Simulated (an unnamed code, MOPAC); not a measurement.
Molecule: HfO (charge 0, singlet). SMILES: [O]=[Hf]
Structure (B3LYP-D3(BJ)/def2-TZVP (unnamed code) minimum search):
```xyz
2

Hf     0.0000     0.0000    -0.1733
O      0.0000     0.0000     1.5601
```
Charge 0, spin multiplicity 1.

Unscaled harmonic wavenumbers (cm⁻¹) in rising order, each level at its own minimum reached from this structure; the order of modes can differ between levels, and a negative number is imaginary. B3LYP-D3(BJ)/def2-TZVP (unnamed code): 977.

PM6 (MOPAC): 864. Zero-point energy 1.2 against 1.4 kcal/mol; where all levels lie over 400 cm⁻¹, the wavenumbers are on average 0.884 times those of B3LYP-D3(BJ)/def2-TZVP.

B3LYP/6-31G* with LANL2DZ past Ar (unnamed code): 1003. Zero-point energy 1.4 against 1.4 kcal/mol; where all levels lie over 400 cm⁻¹, the wavenumbers are on average 1.026 times those of B3LYP-D3(BJ)/def2-TZVP.
